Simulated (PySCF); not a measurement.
**A computed series [M(mal)]2+**

Computed with PySCF 2.14.0, PBE0, def2-SVP on the ligands, density fitting, scalar-relativistic core potentials, no spin-orbit coupling, vacuum. Each member is relaxed from one template within its symmetry. Distances are means of the shortest metal–ligand contacts, charges and spins Mulliken's; removal energies are rigid, with the ligand's formal charge and no counterpoise, so too large; for an anion taken off a cation in vacuum most of it is the attraction of opposite charges, and multiply charged cations can part far more cheaply with an electron moved from ligand to metal. lcecp potentials hold a fixed number of 4f electrons in the core, out of states, spins and gaps. Ligands: mal malondialdehyde enolate.

```json
{"metal": "Y", "basis on the metal": "def2-SVP with ECP28", "point group": "C2v", "M–mal (Å)": "2.021", "charge on M (e)": "1.75", "removal of one mal (eV)": "27.18", "strongest infrared band, degenerate modes summed (cm⁻¹)": "1574", "unstable modes (below −25 cm⁻¹)": "0"}
{"metal": "La", "basis on the metal": "def2-SVP with ECP46", "point group": "C2v", "M–mal (Å)": "2.189", "charge on M (e)": "1.87", "removal of one mal (eV)": "24.51", "strongest infrared band, degenerate modes summed (cm⁻¹)": "1575", "unstable modes (below −25 cm⁻¹)": "0"}
{"metal": "Pr", "basis on the metal": "lcecp-1-SVP with ECP48", "point group": "C2v", "M–mal (Å)": "2.136", "charge on M (e)": "1.89", "removal of one mal (eV)": "25.18", "strongest infrared band, degenerate modes summed (cm⁻¹)": "1575", "unstable modes (below −25 cm⁻¹)": "0"}
{"metal": "Pm", "basis on the metal": "lcecp-1-SVP with ECP50", "point group": "C2v", "M–mal (Å)": "2.106", "charge on M (e)": "1.86", "removal of one mal (eV)": "25.65", "strongest infrared band, degenerate modes summed (cm⁻¹)": "1575", "unstable modes (below −25 cm⁻¹)": "0"}
{"metal": "Tb", "basis on the metal": "lcecp-1-SVP with ECP54", "point group": "C2v", "M–mal (Å)": "2.054", "charge on M (e)": "1.84", "removal of one mal (eV)": "26.45", "strongest infrared band, degenerate modes summed (cm⁻¹)": "1574", "unstable modes (below −25 cm⁻¹)": "0"}
{"metal": "Yb", "basis on the metal": "lcecp-1-SVP with ECP59", "point group": "C2v", "M–mal (Å)": "1.996", "charge on M (e)": "1.81", "removal of one mal (eV)": "27.35", "strongest infrared band, degenerate modes summed (cm⁻¹)": "1574", "unstable modes (below −25 cm⁻¹)": "0"}
{"metal": "Bi", "basis on the metal": "def2-SVP with ECP60", "point group": "C2v", "M–mal (Å)": "2.102", "charge on M (e)": "1.73", "removal of one mal (eV)": "28.84", "strongest infrared band, degenerate modes summed (cm⁻¹)": "1567", "unstable modes (below −25 cm⁻¹)": "0"}
```

Problem. What does the calculation give for Eu, lcecp-1-SVP with ECP52?

Solution. point group: C2v, M–mal (Å): 2.078, charge on M (e): 1.84, removal of one mal (eV): 26.08, strongest infrared band, degenerate modes summed (cm⁻¹): 1574, unstable modes (below −25 cm⁻¹): 0.
```xyz
9

Eu    0.0000    0.0000   -0.5528
O     1.3012    0.0000    1.0675
O    -1.3012    0.0000    1.0675
C     1.2174    0.0000    2.3666
C    -1.2174    0.0000    2.3666
C     0.0000    0.0000    3.0430
H     2.1756    0.0000    2.9088
H    -2.1756    0.0000    2.9088
H     0.0000    0.0000    4.1356
```

From Pr to Yb the M–mal distance shrinks by 0.14 Å, the lanthanide contraction, and the energy to remove one mal rises by 2.17 eV.

One start shape was tried for each, so a minimum needn't be the lowest isomer.

Time and hardware: 32 timed runs behind this (inputs of 9 atoms) took 0.1 s to 2.5 min of wall time each (median 25 s), on 2 threads of various Arm Neoverse and Intel Xeon processors. The hosts were shared with other jobs.
